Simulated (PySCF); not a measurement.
## What settings do to a single point of Tl(CH3)3

The sound run of Tl(CH3)3 (singlet) uses PySCF 2.14.0, RKS PBE, Tl def2-SVP with ECP60, C def2-SVP, H def2-SVP; non-relativistic Hamiltonian with scalar-relativistic core potentials where named; density fitting; no spin-orbit coupling, grid (50, 194), threshold 1e-8 Eh and 55 cycles, at the relaxed geometry:

```xyz
13

Tl   -0.0036   -0.0015   -0.0006
C    -1.1089   -0.0087    1.9720
H    -2.2023    0.0003    1.8080
H    -0.8205   -0.9153    2.5394
H    -0.8078    0.8841    2.5545
C    -1.1239    0.0142   -1.9631
H    -2.2160    0.0167   -1.7906
H    -0.8302    0.9164   -2.5349
H    -0.8358   -0.8831   -2.5452
C     2.2594    0.0018    0.0139
H     2.6589   -0.2218   -0.9929
H     2.6029    1.0060    0.3333
H     2.6246   -0.7468    0.7434
```

There Tl1 has a Mulliken charge of 0.38 e and the dipole about the centre of mass is 0.03 D. Each run below changes one thing and starts from free metal ions and neutral atoms unless it says otherwise; with 55 cycles, smearing, a level shift and second-order steps follow where DIIS fails, and their cycles count. Energy shifts count from the sound run.

```csv
change,outcome,cycles,energy shift (eV),largest force component (eV/Å),charge on Tl1 (e),dipole about the centre of mass (D)
"spin (2S) set to 3, limit 68 cycles",refused,–,–,–,–,–
start from a density of up to 30 smeared cycles (not counted),converged,7,0.0000,0.01,0.38,0.03
```

One further run converged with energy shift (eV) 0.0082, largest force component (eV/Å) 0.05, charge on Tl1 (e) 0.38, dipole about the centre of mass (D) 0.02. Which change was it?
A. grid (40, 110)
B. C2 put 0.8 Å from Tl1, limit 99 cycles
C. all coordinates × 1.05

A.

And the other changes listed?


```
                                change        outcome  cycles  energy shift (eV)  largest force component (eV/Å)  charge on Tl1 (e)  dipole about the centre of mass (D)
C2 put 0.8 Å from Tl1, limit 99 cycles  not converged      99                  –                               –                  –                                    –
                all coordinates × 1.05      converged       9               0.56                            1.53               0.42                                 0.02
```

Forces carry noise of the integration grid, about 0.01 to 0.03 eV/Å.

No frequency check is given that shows the relaxed geometry to be a minimum, and it was reached by following one of several unstable modes of a saddle point.

Time and hardware: 5 of the runs behind this (PySCF; inputs of 13 atoms; 1 unconverged or failed) lasted 4.8 to 36 s of wall time each (median 6.7 s), on 2 threads of Intel Xeon 6975P-C (Granite Rapids). The hosts were shared with other jobs.
